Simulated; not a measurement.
Excited configurations of U IV: one electron is placed in a higher orbital outside [Rn] 5f2. The ground configuration is [Rn] 5f3. All-electron calculation, scalar-relativistic Kohn-Sham, BLYP, spin-unpolarised, spherical densities, finite nucleus; Fermi nuclear charge, rms radius 5.8571 fm. Program: a radial shooting solver on a logarithmic mesh with Libxc functionals. Excitation = E - E(ground); binding = E(ion) - E, where the ion is the core of charge +4; n* = 4/sqrt(2 binding) in atomic units, and the quantum defect is n - n*.

| outer orbital | excitation (eV) | binding (eV) | n* | quantum defect | eigenvalue (eV) | <r> (bohr) |
|---|---|---|---|---|---|---|
| 6d | 4.384 | 28.077 | 2.784 | 3.216 | -23.612 | 2.493 |
| 6f | 18.960 | 13.501 | 4.015 | 1.985 | -11.225 | 4.589 |
| 7p | 11.556 | 20.905 | 3.227 | 3.773 | -18.156 | 3.865 |
| 7d | 18.207 | 14.254 | 3.908 | 3.092 | -12.416 | 5.207 |
| 7f | 23.505 | 8.957 | 4.930 | 2.070 | -7.728 | 7.886 |

Estimate the row for 7s.

Answer. excitation (eV) 5.289; binding (eV) 27.172; n* 2.830; quantum defect 4.170; eigenvalue (eV) -23.738; <r> (bohr) 3.194. The Delta-SCF ionisation energy is 32.461 eV (NIST Atomic Spectra Database: 37 eV, measured). Self-interaction in the functional shifts the binding energies and quantum defects, so they are the method's values and not measured ones. Spin polarisation and multiplet splitting are left out, so open shells lie too high by an amount that depends on their filling. Spin-orbit splitting is averaged out at the scalar-relativistic level.

Beside tabulated values, note that spin-unpolarised runs miss the spin-polarisation part of the exchange energy of open shells, and scalar-relativistic runs lack spin-orbit coupling.

Timing: 8 timed runs behind this took 0.18 to 0.26 s of wall time each (median 0.19 s), on one thread (processor not recorded).
